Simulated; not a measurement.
Results of a calculation; reference values are marked as such.
Q: These are the eigenvalues of the occupied orbitals of an atom or ion with whole-number occupations (hartree). Level of theory: Dirac Kohn-Sham, PBE, spin-unpolarised, spherical densities, point nucleus (a radial shooting solver on a logarithmic mesh with Libxc functionals).

| orbital | eigenvalue |
|---|---|
| 1s1/2 | -5374.843 |
| 2s1/2 | -1041.629 |
| 2p1/2 | -1006.583 |
| 2p3/2 | -779.8324 |
| 3s1/2 | -270.7603 |
| 3p1/2 | -254.9806 |
| 3p3/2 | -201.4543 |
| 3d3/2 | -177.7264 |
| 3d5/2 | -167.5489 |
| 4s1/2 | -72.88834 |
| 4p1/2 | -65.61759 |
| 4p3/2 | -51.02163 |
| 4d3/2 | -39.86493 |
| 4d5/2 | -37.29544 |
| 4f5/2 | -22.59318 |
| 4f7/2 | -21.87518 |
| 5s1/2 | -17.17951 |
| 5p1/2 | -14.17632 |
| 5p3/2 | -10.36660 |
| 5d3/2 | -6.05397 |
| 5d5/2 | -5.49442 |
| 6s1/2 | -2.81461 |
| 6p1/2 | -1.92590 |
| 6p3/2 | -1.35020 |
| 5f5/2 | -0.78266 |
| 5f7/2 | -0.70366 |

Which element is it, and in what charge state? The configuration may be excited. Open shells, if any, are shared by 2j + 1.

A: Z = 101, mendelevium, charge +2: Md2+ in [Rn] 5f13. The list shows which subshells hold electrons but not how many an open one holds; the 1s level, -5374.8 hartree, gives Z - s = 103.7 by -(Z - s)^2/2, which with screening and relativity narrows Z to a few neighbours, and the depths of the outer levels then fix element, charge and occupations together.

Run time: the run behind this needed 0.29 s of wall time on one thread (processor not recorded).
